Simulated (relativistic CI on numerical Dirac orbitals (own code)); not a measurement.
Level scheme of Fr²⁷⁺

Calculated at this level of theory: Dirac-Coulomb-Breit CI, orbitals from a KLI potential per configuration, model QED, unscaled Slater integrals (own radial code, finite nucleus).

CI space (outside the closed core [Ar] 3d10 4s2): 4p6 4d10 4f14, 4p6 4d10 4f13 5s, 4p6 4d10 4f12 5s2, 4p6 4d10 4f13 5p, 4p6 4d10 4f12 5s 5p, 4p6 4d10 4f12 5p2, 4p6 4d10 4f12 5s 5d, 4p6 4d10 4f13 5d, 4p6 4d10 4f12 5p 5d, 4p6 4d9 4f13 5s2, 4p6 4d9 4f14 5s, 4p6 4d10 4f13 5f, 4p6 4d9 4f13 5s 5p, 4p6 4d10 4f13 6s, 4p6 4d10 4f12 5d2, 4p6 4d10 4f13 6p, 4p6 4d9 4f14 5p, 4p6 4d9 4f13 5p2, 4p6 4d10 4f13 5g, 4p6 4d9 4f13 5s 5d, 4p6 4d10 4f13 6d, 4p5 4d10 4f13 5s2, 4p6 4d9 4f13 5p 5d, 4p6 4d10 4f13 6f, 4p6 4d8 4f14 5s2, 4p6 4d9 4f14 5d, 4p6 4d10 4f13 7s, 4p6 4d10 4f13 7p, 4p5 4d10 4f13 5s 5p, 4p6 4d8 4f14 5s 5p, 4p6 4d9 4f13 5d2, 4p5 4d10 4f14 5s, 4p6 4d9 4f14 5f, 4p5 4d10 4f13 5p2, 4p6 4d8 4f14 5p2, 4p5 4d10 4f13 5s 5d. Levels of other configurations are missing.

```
No.      Configuration  Term  J  E (cm⁻¹)    %      Next component (%)  Landé g
  1      4p6 4d10 4f14    1S  0         0  100                                 
  2   4p6 4d10 4f13 5s   3F°  4    776618  100                            1.246
  3   4p6 4d10 4f13 5s   3F°  3    782836   52                  47 1F°    1.039
  4   4p6 4d10 4f13 5s   3F°  2    839478  100                            0.661
  5   4p6 4d10 4f13 5s   1F°  3    845280   52                  47 3F°    1.036
  6   4p6 4d10 4f13 5p    3D  3   1248903   59                   27 3F    1.212
  7   4p6 4d10 4f13 5p    3G  4   1253861   44                   34 1G    1.075
  8   4p6 4d10 4f13 5p    3G  3   1313121   76                   17 1F    0.814
  9   4p6 4d10 4f13 5p    3F  2   1322125   41                   33 1D    0.900
 10  4p6 4d10 4f12 5s2    3H  6   1609755   96                    3 1I    1.157
 11  4p6 4d10 4f12 5s2    3F  4   1621149   60                   35 1G    1.137
 12   4p6 4d10 4f13 5p    3G  5   1655417  100                            1.197
 13   4p6 4d10 4f13 5p    1D  2   1657629   33                   32 3D    1.037
 14  4p6 4d10 4f12 5s2    1D  2   1658005   32                   21 3F    1.006
 15   4p6 4d10 4f13 5p    1F  3   1668460   43                   37 3D    1.132
 16  4p6 4d10 4f12 5s2    3H  5   1669230   99  1 4p6 4d10 4f12 5p2 3H    1.029
 17   4p6 4d10 4f13 5p    3F  4   1678880   72                   25 1G    1.177
 18  4p6 4d10 4f12 5s2    3F  4   1681628   35                   32 1G    1.020
 19  4p6 4d10 4f12 5s2    3F  3   1685294   99  1 4p6 4d10 4f12 5p2 3F    1.079
 20   4p6 4d10 4f13 5p    3D  1   1707136  100                            0.493
 21  4p6 4d10 4f12 5s2    3P  0   1717582   75                   24 1S         
 22  4p6 4d10 4f12 5s2    3P  2   1720004   55                   43 3F    1.132
 23   4p6 4d10 4f13 5p    3G  4   1723587   53                   41 1G    1.037
 24   4p6 4d10 4f13 5p    3F  2   1732522   58                   26 3D    0.845
 25  4p6 4d10 4f12 5s2    1I  6   1734546   96                    3 3H    1.001
 26  4p6 4d10 4f12 5s2    3H  4   1738855   63                   32 1G    0.880
 27   4p6 4d10 4f13 5p    3F  3   1740228   49                   27 1F    0.993
 28  4p6 4d10 4f12 5s2    3P  1   1744909   99  1 4p6 4d10 4f12 5p2 3P    1.497
 29  4p6 4d10 4f12 5s2    1D  2   1777220   48                   27 3P    1.053
 30  4p6 4d10 4f12 5s2    1S  0   1865665   74                   24 3P
```

Energies count from the lowest computed level; ° marks odd parity.

The mean weight of the leading LS term, summed over parents, in these 30 levels is 69 %, and that of the leading jj configuration (from the same eigenvectors) 95 %, so jj coupling describes them better and the LS labels are nominal.

At this charge transitions that keep the count of f electrons are usually good to a few per cent. Terms inside the open d or f shell come out 10 to 20 % too wide with unscaled integrals. Levels that differ in their count of f electrons can be misplaced by several ten thousand cm⁻¹, since the correlation energy of f electrons is missing or only estimated; rates across such gaps can be off by orders of magnitude.

LS names give the leading component of a level, which can be under half, so a name can repeat, a term be missing and a line seem to break the LS rules.

Run time: the calculation behind this needed 6.9 s on one thread (processor not recorded).
